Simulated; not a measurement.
All-electron atom: Th3+ in [Rn] 5f1 (the NIST ground configuration). All-electron calculation, Dirac Kohn-Sham, LDA (Slater exchange, Perdew-Wang correlation), spin-unpolarised, spherical densities, point nucleus; open shells fill j = l - 1/2 first. Program: a radial shooting solver on a logarithmic mesh with Libxc functionals.

Normalised radial functions P(r) = r R(r) (large component), r in bohr:

r,6p3/2,5f7/2
0.002209,0.0046,0.0000
0.002994,0.0080,0.0000
0.004057,0.0135,0.0000
0.005499,0.0223,0.0000
0.007453,0.0362,0.0000
0.01018,0.0572,0.0001
0.0138,0.0852,0.0003
0.0187,0.1181,0.0008
0.02534,0.1473,0.0023
0.03435,0.1542,0.0062
0.04655,0.1128,0.0163
0.06309,0.0064,0.0394
0.08619,-0.1399,0.0882
0.1168,-0.2151,0.1704
0.1583,-0.1046,0.2802
0.2146,0.1595,0.3721
0.2908,0.3031,0.3607
0.3941,0.0740,0.1735
0.5384,-0.3502,-0.1822
0.7296,-0.4105,-0.5551
0.9889,0.0718,-0.7883
1.34,0.6625,-0.8086
1.816,0.8531,-0.6609
2.462,0.6067,-0.4372
3.363,0.2477,-0.2180
4.558,0.0556,-0.0762
6.177,0.0058,-0.0160
8.371,0.0002,-0.0017

6p3/2: eigenvalue -40.950 eV, 4 radial nodes at r = 0.0640, 0.180, 0.416, 0.955 bohr, <r> = 1.93 bohr, 90 % of the charge inside 2.77 bohr. 5f7/2 (empty): eigenvalue -22.431 eV, 1 radial node at r = 0.465 bohr, <r> = 1.60 bohr, 90 % of the charge inside 2.59 bohr.

Cost: the calculation behind this took 0.21 s on one thread of Arm Neoverse V2. The host was shared with other jobs, which can slow a run.
